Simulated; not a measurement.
The numbers below are computed, except where a source is named.
Q: Ionisation of Ra+, [Rn] 7s1, to Ra2+, [Rn], under several functionals. Dirac Kohn-Sham, spin-unpolarised, spherical densities, finite nucleus; a radial shooting solver on a logarithmic mesh with Libxc functionals. Known Delta-SCF values: BLYP 10.189 eV; AM05 10.019 eV. What does RPBE give, and what is its highest occupied eigenvalue?

A: 10.078 eV by Delta-SCF; the 7s1/2 eigenvalue is -7.566 eV. NIST: 10.147 eV (measured).

Beside tabulated values, note that spin-unpolarised runs miss the spin-polarisation part of the exchange energy of open shells.

Cost: 16 timed runs behind this took 0.18 to 0.23 s of wall time each (median 0.21 s), on one thread (processor not recorded).
